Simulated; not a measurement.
C10H24Cl2N6Ti⁺, that is cis-TiCl2(guanMe)2 with one electron fewer. Total charge 1; doublet. Geometry r2SCAN-D4/def2-SVP, that of the neutral singlet.

```
atom   x (Å)   y (Å)   z (Å)
 Ti1   0.899   1.218   0.644
 Cl2   0.248   2.996   1.904
 Cl3   3.123   1.683   0.571
  N4  -1.034   0.885  -0.103
  C5  -2.094  -0.052   0.131
  C6  -0.732   1.445  -1.268
  N7  -1.628   1.687  -2.279
  C8  -3.013   2.008  -2.001
  C9  -1.215   1.732  -3.665
 N10   0.576   1.763  -1.311
 C11   1.129   2.861  -2.072
 H12  -2.564  -0.397  -0.807
 H13  -2.884   0.364   0.782
 H14  -1.693  -0.940   0.651
 H15  -3.153   2.138  -0.921
 H16  -3.280   2.959  -2.496
 H17  -3.708   1.229  -2.364
 H18  -0.227   1.269  -3.774
 H19  -1.173   2.761  -4.068
 H20  -1.931   1.157  -4.279
 H21   1.993   3.265  -1.526
 H22   1.492   2.551  -3.069
 H23   0.396   3.677  -2.212
 N24   0.634  -0.128   2.167
 C25   0.901  -0.018   3.583
 C26   0.952  -1.189   1.402
 N27   1.046  -2.479   1.863
 C28   0.259  -2.945   2.984
 C29   1.985  -3.421   1.290
 N30   1.170  -0.808   0.150
 C31   0.981  -1.620  -1.018
 H32   1.744  -0.661   3.894
 H33   0.024  -0.277   4.204
 H34   1.160   1.026   3.814
 H35  -0.545  -2.230   3.197
 H36  -0.206  -3.914   2.730
 H37   0.861  -3.086   3.900
 H38   2.656  -2.899   0.596
 H39   1.483  -4.246   0.752
 H40   2.602  -3.864   2.092
 H41   0.407  -1.051  -1.770
 H42   1.938  -1.898  -1.497
 H43   0.424  -2.550  -0.799
```

HSE06 is defined as in plane-wave codes, on full-range PBE exchange. Single mean-field runs in def2-TZVP are fitted with def2-universal-jkfit.

Estimate the α-spin orbital energies around the gap (eV) with PBE-D4/def2-TZVP, PBE0-D4/def2-TZVP, HSE06-D4/def2-TZVP.


```tsv
orbital	PBE-D4/def2-TZVP	PBE0-D4/def2-TZVP	HSE06-D4/def2-TZVP
HOMO−5	-10.18	-11.52	-11.11
HOMO−4	-9.66	-11.12	-10.72
HOMO−3	-9.62	-11.00	-10.60
HOMO−2	-9.46	-10.89	-10.49
HOMO−1	-9.36	-10.66	-10.26
HOMO	-9.30	-10.63	-10.23
LUMO	-6.50	-5.65	-6.02
LUMO+1	-6.33	-5.52	-5.89
LUMO+2	-6.15	-5.32	-5.69
LUMO+3	-4.64	-3.81	-4.19
LUMO+4	-4.33	-3.60	-3.97
LUMO+5	-4.18	-3.26	-3.64
β HOMO	-9.22	-10.06	-9.70
β LUMO	-8.82	-8.46	-8.80
```

Run times: 3 timed runs behind this (inputs of 43 atoms) took 12 to 14 s of wall time each, on one NVIDIA H100 GPU, with 2 threads of AMD EPYC 7R13. Of these: PBE-D4/def2-TZVP single point, 12 s; PBE0-D4/def2-TZVP single point, 13 s. Launch command: `dft run in.yaml --threads 2 --pin off --events-out ev --progress --plain --max-ram 32768MiB --backend cuda --devices 0, --max-vram 18GiB`. The times give a sense of scale, and aren't a controlled comparison. The hosts and some GPUs were shared with other jobs. The program was a development build.
